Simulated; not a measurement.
Consider the ligand exchange at a Ta–Cl bond: `[CH3][Ta](=[O])([F])[Cl]` + NH₃ → `[CH3][Ta]([NH2])(=[O])[F]` + HCl.

Isolated molecules relaxed with PBE0-D4/def2-TZVP; ΔE leaves out vibrations. CBS: MP2 limit from def2 TZ/QZ plus the TZ coupled-cluster correction, frozen cores. This one scheme is used for every species. def2 core potentials past Kr. For Ta outer-core shells are correlated without core-valence functions, which leaves a few kJ/mol of doubt a bond. One conformer a species, not always the lowest.

| species | HF/def2-QZVPP energy (Eh) |
| --- | --- |
| `[CH3][Ta](=[O])([F])[Cl]` | -730.15038 |
| NH₃ | -56.22439 |
| `[CH3][Ta]([NH2])(=[O])[F]` | -326.23589 |
| HCl | -460.11222 |

Q: Work out ΔE.

A: ΔE = (-326.23589) + (-460.11222) − (-730.15038) − (-56.22439) = 0.02666 Eh = +70.0 kJ/mol. CCSD(T)/CBS gives +62.4 kJ/mol.

Largest T1 diagnostic among the species: 0.020.

Leaving LDA and LC-ωPBE aside and taking each functional with its dispersion term where it has one, the values, not all of them listed here, spread over 12.8 kJ/mol, from CAM-B3LYP-D4 to B97M-V. LDA lies −7.2 kJ/mol from PBE without D4. From BLYP to BHLYP (50 % exact exchange), in def2-TZVPP and without D4, ΔE moves by +3.0 kJ/mol.

Wall-clock times of runs on species here (2 to 10 atoms): PBE0-D4/def2-TZVPP single point (4 runs), 0.2 to 2.7 s each; PBE0-D4/def2-TZVP vibrational analysis (4 runs), 1.5 s to 2 min each. They ran on 2 to 4 threads of AMD EPYC 7R13 or Intel Xeon 6975P-C (where recorded). Some hosts were shared, and the program was a development build.
